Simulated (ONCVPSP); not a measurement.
## Building the ONCV potential for boron (PBEsol, scalar-relativistic).

The input file (ONCVPSP 4.0.1):

```
# ATOM AND REFERENCE CONFIGURATION
# atsym  z   nc   nv     iexc    psfile
  B 5.00    1    2  -116133      upf
#
#   n    l    f
    1    0    2.00
    2    0    2.00
    2    1    1.00
#
# PSEUDOPOTENTIAL AND OPTIMIZATION
# lmax
    2
#
#   l,   rc,      ep,       ncon, nbas, qcut
    0    1.20    0.00    5    9    6.30
    1    2.95    0.00    4    7    3.70
    2    2.90    0.25    5   10    3.90
#
# LOCAL POTENTIAL
# lloc, lpopt,  rc(5),   dvloc0
    4    2    0.90    4.00
#
# VANDERBILT-KLEINMAN-BYLANDER PROJECTORs
# l, nproj, debl
    0    2    3.20
    1    2    1.90
    2    3    3.90
#
# MODEL CORE CHARGE
# icmod, fcfact, rcfact
    0    0.00    0.00
#
# LOG DERIVATIVE ANALYSIS
# epsh1, epsh2, depsh
   -2.00    5.00    0.02
#
# OUTPUT GRID
# rlmax, drl
    6.00    0.01
#
# TEST CONFIGURATIONS
# ncnf
    4
# nvcnf
#   n    l    f
    2
    2    0    2.00
    2    1    0.00
#
    2
    2    0    1.00
    2    1    0.00
#
    2
    2    0    2.00
    2    1    0.50
#
    2
    2    0    1.00
    2    1    1.00
#
```

Command:

```bash
oncvpsp.x < B.dat > B.out
```

Resulting log (shortened: citation, most of the input echo, consistency checks and plot data are left out):

```
ONCVPSP  (Optimized Norm-Conservinng Vanderbilt PSeudopotential)
scalar-relativistic version 4.0.1

#   n    l    f        energy (Ha)
    1    0    2.00    -6.5983106E+00
    2    0    2.00    -3.4401757E-01
    2    1    1.00    -1.3065645E-01

Reference configufation results
  iterations    23
  all-electron total energy (Ha)   -2.44697267D+01

Begin loop to  construct optimized pseudo wave functions
and semi-local pseudopoentials for all angular momenta

   Wellstate for l =  0  n =  4
     eigenvalue =   2.8560
     asymptotic potential =   3.3560
     half-point radius =  3.0421

Calculating optimized projector #   1

 for l=   0

    Fraction of norm inside rc  0.182953
    Optimizing pswf for qcut=   6.32 a_B^-1,  ecut=  19.94 Ha
    Residual kinetic energy error=  9.37D-05 Ha

    Energy error per electron        Cutoff
         Ha          eV             Ha
         0.01000     0.27211        7.15
         0.00100     0.02721       12.12
         0.00010     0.00272       18.01
         0.00001     0.00027      141.20

Calculating optimized projector #   2

 for l=   0

    Fraction of norm inside rc  0.095300
    Optimizing pswf for qcut=   6.32 a_B^-1,  ecut=  19.94 Ha
    Residual kinetic energy error=  6.58D-03 Ha

    Energy error per electron        Cutoff
         Ha          eV             Ha
         0.01000     0.27211       11.86
         0.00100     0.02721      151.32
         0.00010     0.00272      198.50
         0.00001     0.00027      219.52

   Wellstate for l =  1  n =  5
     eigenvalue =   1.7693
     asymptotic potential =   2.2693
     half-point radius =  5.5774

Calculating optimized projector #   1

 for l=   1

    Fraction of norm inside rc  0.756066
    Optimizing pswf for qcut=   3.71 a_B^-1,  ecut=   6.87 Ha
    Residual kinetic energy error=  9.03D-05 Ha

    Energy error per electron        Cutoff
         Ha          eV             Ha
         0.01000     0.27211        4.03
         0.00100     0.02721        5.47
         0.00010     0.00272        7.41
         0.00001     0.00027       15.69

Calculating optimized projector #   2

 for l=   1

    Fraction of norm inside rc  0.234558
    Optimizing pswf for qcut=   3.71 a_B^-1,  ecut=   6.87 Ha
    Residual kinetic energy error=  8.36D-03 Ha

    Energy error per electron        Cutoff
         Ha          eV             Ha
         0.01000     0.27211        6.80
         0.00100     0.02721       18.02
         0.00010     0.00272       22.95
         0.00001     0.00027       28.53

   Wellstate for l =  2  n =  3
     eigenvalue =   0.2500
     asymptotic potential =   0.7500
     half-point radius =  6.3887

   Wellstate for l =  2  n =  7
     eigenvalue =   4.1500
     asymptotic potential =   4.6500
     half-point radius =  5.1413

   Wellstate for l =  2  n =  9
     eigenvalue =   8.0500
     asymptotic potential =   8.5500
     half-point radius =  4.8831

Calculating optimized projector #   1

 for l=   2

    Fraction of norm inside rc  0.184762
    Optimizing pswf for qcut=   3.90 a_B^-1,  ecut=   7.62 Ha
    Residual kinetic energy error=  3.30D-06 Ha

    Energy error per electron        Cutoff
         Ha          eV             Ha
         0.01000     0.27211        1.39
         0.00100     0.02721        3.21
         0.00010     0.00272        5.09
         0.00001     0.00027        6.88

Calculating optimized projector #   2

 for l=   2

    Fraction of norm inside rc  0.177756
    Optimizing pswf for qcut=   3.90 a_B^-1,  ecut=   7.62 Ha
    Residual kinetic energy error=  1.13D-02 Ha

    Energy error per electron        Cutoff
         Ha          eV             Ha
         0.01000     0.27211        7.82
         0.00100     0.02721       32.58
         0.00010     0.00272       53.65
         0.00001     0.00027       58.78

Calculating optimized projector #   3

 for l=   2

    Fraction of norm inside rc  0.138428
    Optimizing pswf for qcut=   3.90 a_B^-1,  ecut=   7.62 Ha
    Residual kinetic energy error=  1.72D+00 Ha

    Energy error per electron        Cutoff
         Ha          eV             Ha
         0.01000     0.27211       12.45
         0.00100     0.02721       33.80
         0.00010     0.00272       66.32
         0.00001     0.00027       72.95

Construct Vanderbilt / Kleinmman-Bylander projectors

B matrix Hermiticity error, ll=   0
   1   2   -1.0246E-04

  Orthonormal projector coefficients  2.3642E+01  1.3150E+00

B matrix Hermiticity error, ll=   1
   1   2    6.2364E-06

  Orthonormal projector coefficients -1.5456E+00 -4.8514E-01

B matrix Hermiticity error, ll=   2
   1   2    2.9659E-05
   1   3   -7.2688E-05
   2   3   -2.2112E-05

  Orthonormal projector coefficients  3.2524E+00 -1.8205E+00 -5.9215E-01

Pseudoatom total energy   -2.558341

Diagnostic tests using Vanderbilt-Kleinman-Bylander pseudopotentials
  1 or more projectors used as specified by nproj input data

   l    rcore       rmatch      e in        delta e   norm test  slope test

   0   1.2071562   1.2438081  -0.3440176  -0.0000009   1.0000187   1.0000105
   0   1.2071562   1.2438081   2.8559824   0.0000111   1.0001681   1.0001681

   1   2.9611512   3.0510582  -0.1306564  -0.0000003   1.0000011   1.0000034
   1   2.9611512   3.0510582   1.7693435   0.0000003   1.0000075   1.0000075

   2   2.9084838   2.9967916   0.2500000   0.0000012   0.9999883   0.9999883
   2   2.9084838   2.9967916   4.1500000   0.0000110   0.9997497   0.9997497
   2   2.9084838   2.9967916   8.0500000   0.0000422   0.9993526   0.9993526

 Testing for bound ghosts
   n   l    E NL Schr. Eq   E Basis Diag.   E Cutoff

   1   0       -0.344018       -0.282583    237.61

   2   1       -0.130657       -0.129969     25.34

 Testing for highly-localized positive-energy ghosts
       l    <radius>/rc     E Basis Diag.   E Cutoff

Test configuration 0

   n   l     f        eae           eps        diff
   1   0  2.0000   -6.59831055
   2   0  2.0000   -0.34401757   -0.34401848   -9.17D-07
   2   1  1.0000   -0.13065645   -0.13065677   -3.19D-07

    Total energies and differences
      AE_ref= -2.44697267D+01  AE_tst= -2.44697267D+01  dif=  0.00D+00
      PS_ref= -2.55834061D+00  PS_tst= -2.55834061D+00  dif= -4.44D-16
      PSP excitation error=  4.44D-16

Test configuration 1

   n   l     f        eae           eps        diff
   1   0  2.0000   -7.07542929
   2   0  2.0000   -0.71213256   -0.70613344    6.00D-03

    Total energies and differences
      AE_ref= -2.44697267D+01  AE_tst= -2.41706085D+01  dif=  2.99D-01
      PS_ref= -2.55834061D+00  PS_tst= -2.26288956D+00  dif=  2.95D-01
      PSP excitation error=  3.67D-03

Test configuration 2

   n   l     f        eae           eps        diff
   1   0  2.0000   -7.71810875
   2   0  1.0000   -1.14948505   -1.13868127    1.08D-02

    Total energies and differences
      AE_ref= -2.44697267D+01  AE_tst= -2.32422603D+01  dif=  1.23D+00
      PS_ref= -2.55834061D+00  PS_tst= -1.34268051D+00  dif=  1.22D+00
      PSP excitation error=  1.18D-02

Test configuration 3

   n   l     f        eae           eps        diff
   1   0  2.0000   -6.81220709
   2   0  2.0000   -0.51548085   -0.51402027    1.46D-03
   2   1  0.5000   -0.29434206   -0.29148312    2.86D-03

    Total energies and differences
      AE_ref= -2.44697267D+01  AE_tst= -2.43647926D+01  dif=  1.05D-01
      PS_ref= -2.55834061D+00  PS_tst= -2.45396141D+00  dif=  1.04D-01
      PSP excitation error=  5.55D-04

Test configuration 4

   n   l     f        eae           eps        diff
   1   0  2.0000   -7.09012001
   2   0  1.0000   -0.71594976   -0.71905425   -3.10D-03
   2   1  1.0000   -0.49113128   -0.48871048    2.42D-03

    Total energies and differences
      AE_ref= -2.44697267D+01  AE_tst= -2.39455247D+01  dif=  5.24D-01
      PS_ref= -2.55834061D+00  PS_tst= -2.03274989D+00  dif=  5.26D-01
      PSP excitation error= -1.39D-03
```

The run took about 4.6 s on one core of a shared server CPU.
